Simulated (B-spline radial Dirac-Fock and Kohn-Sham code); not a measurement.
# How the binding energies of Sb⁵⁺ add up

System: antimony as Sb⁵⁺ in the configuration [Kr] 4d10, inside a Watson sphere of charge -5 and radius 2 Å (a model of the Madelung potential; inside it an electron's potential energy is raised by 36.0 eV); nuclear rms radius 4.6802 fm (A = 121).

These are calculated numbers from an atomic code on a B-spline grid; the model is Dirac-Fock energy differences between relaxed states, corrected for Breit and QED terms. Correlation and solid-state effects are left out. Energies are counted from the vacuum level.

All terms are in eV, carry their sign (relaxation lowers the binding energy) and add up to the binding energy; ⟨r⟩ is the mean radius of the orbital in the initial state.

```
  subshell  −ε (Koopmans)  relaxation   Gaunt  retardation     QED  binding energy  ⟨r⟩ (bohr)
    K (1s)        30690.3      -63.31  -73.76         5.89  -34.50         30524.6       0.028
   L1 (2s)         4782.1      -32.75   -6.71         0.38   -4.30          4738.7       0.122
L2 (2p1/2)         4462.1      -36.21  -12.05         1.35    0.32          4415.5       0.103
L3 (2p3/2)         4209.2      -34.99   -8.64         1.60   -0.16          4167.1       0.109
   M1 (3s)          995.2      -12.70   -0.93         0.03   -0.87           980.7       0.329
M2 (3p1/2)          863.3      -13.18   -1.82         0.19    0.06           848.5       0.320
M3 (3p3/2)          815.3      -12.68   -1.18         0.24   -0.03           801.6       0.331
M4 (3d3/2)          585.1      -14.16   -0.52         0.02    0.08           570.5       0.302
M5 (3d5/2)          575.2      -13.95   -0.24         0.03    0.05           561.1       0.306
   N1 (4s)          196.7       -2.83   -0.15         0.00   -0.17           193.5       0.794
N2 (4p1/2)          150.1       -2.57   -0.29         0.03    0.01           147.3       0.834
N3 (4p3/2)          141.1       -2.38   -0.17         0.04   -0.01           138.6       0.860
N4 (4d3/2)          65.01       -1.81   -0.03         0.00    0.01           63.18       0.993
N5 (4d5/2)          63.64       -1.74    0.01         0.00    0.01           61.92       1.004
```

For the deepest level, K (1s), the Breit terms make up -0.222 % of the binding energy, QED -0.113 % and orbital relaxation -0.207 %.

Spin-orbit splittings: 2p 248.5 eV, 3p 46.91 eV, 3d 9.38 eV, 4p 8.68 eV, 4d 1.27 eV.
